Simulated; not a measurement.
The numbers below are computed, except where a source is named.
Md8+, 93 electrons, occupied as [Hg] 5f7 6p5 6d1 (not the ground configuration).

Level of theory: Dirac Kohn-Sham, HCTH/407, spin-unpolarised, spherical densities, finite nucleus; open shells fill j = l - 1/2 first; Fermi nuclear charge, rms radius 5.89 fm (estimated from 0.836 A^(1/3) + 0.57 fm) (a radial shooting solver on a logarithmic mesh with Libxc functionals).

Energy parts (eV):
| part | energy |
|---|---|
| total | -974451.82 |
| kinetic | 1263122.15 |
| electron-nucleus | -2567795.63 |
| Hartree | 346103.78 |
| exchange-correlation | -15882.12 |

Orbitals (lengths in bohr, moments of r in powers of bohr):
orbital,occ.,eigenvalue (eV),<r^2>,small-component weight
1s1/2,2,-145867.7,0.0001991,1.59e-01
2s1/2,2,-28391.48,0.002883,3.82e-02
2p1/2,2,-27524.51,0.001934,3.85e-02
2p3/2,4,-21368.53,0.003088,3.12e-02
3s1/2,2,-7481.562,0.01874,1.33e-02
3p1/2,2,-7073.266,0.01662,1.33e-02
3p3/2,4,-5619.934,0.02263,1.11e-02
3d3/2,4,-4975.804,0.01676,1.10e-02
3d5/2,6,-4698.344,0.01833,1.05e-02
4s1/2,2,-2107.915,0.08520,5.01e-03
4p1/2,2,-1916.270,0.08379,4.92e-03
4p3/2,4,-1519.031,0.1092,4.08e-03
4d3/2,4,-1216.113,0.1059,3.86e-03
4d5/2,6,-1145.848,0.1136,3.67e-03
4f5/2,6,-746.3163,0.1019,3.33e-03
4f7/2,8,-726.6207,0.1054,3.25e-03
5s1/2,2,-592.3416,0.3436,1.77e-03
5p1/2,2,-511.9865,0.3638,1.67e-03
5p3/2,4,-406.5343,0.4708,1.36e-03
5d3/2,4,-287.7445,0.5537,1.15e-03
5d5/2,6,-271.7156,0.5937,1.08e-03
5f5/2,6,-136.1709,0.9124,7.15e-04
5f7/2,1,-133.2293,0.9452,6.92e-04
6s1/2,2,-182.7382,1.427,5.23e-04
6p1/2,2,-155.0161,1.635,4.59e-04
6p3/2,3,-131.6105,2.108,3.65e-04
6d3/2,1,-95.0568,2.951,2.67e-04
6d5/2,0,-92.0806,3.136,2.53e-04
7s1/2,0,-81.6157,5.269,1.74e-04
7p1/2,0,-71.8701,6.137,1.54e-04
7p3/2,0,-64.8855,7.373,1.34e-04

The highest occupied level is 6d3/2 at -95.057 eV. The electron density at the nucleus is 1.327e+07 e/bohr^3.

Run on one thread of a shared host, so times are rough (Arm Neoverse V1): 0.23 s of CPU time, 0.23 s wall, 15 iterations on 2189 mesh points.
